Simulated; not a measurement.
Results at the PBE0-D4/def2-TZVP geometry: HOMO energy (PBE0/def2-TZVPP) -7.07 eV; HOMO energy (ωB97M-V/def2-TZVPP) -9.11 eV; LUMO energy (ωB97M-V/def2-TZVPP) 0.20 eV.

Q: Which molecule gave them?
A. `[SiH3]/C=C\CCl`
B. `[SiH3][CH2][GeH2][SH]`
C. `[Cl][Al]1[CH2][AlH]1`
D. `C[SiH](F)[ZnH]`

A: D. The others give `[SiH3]/C=C\CCl`: -7.95, -10.14, 1.19; `[SiH3][CH2][GeH2][SH]`: -7.26, -9.45, 1.83; `[Cl][Al]1[CH2][AlH]1`: -6.00, -7.84, -0.44.

Wall-clock times of runs on species here: PBE0-D4/def2-TZVP vibrational analysis (2 runs), 87 s to 3.3 min each. They ran on 2 to 4 threads of Arm Neoverse V2. Shared hosts; development build.
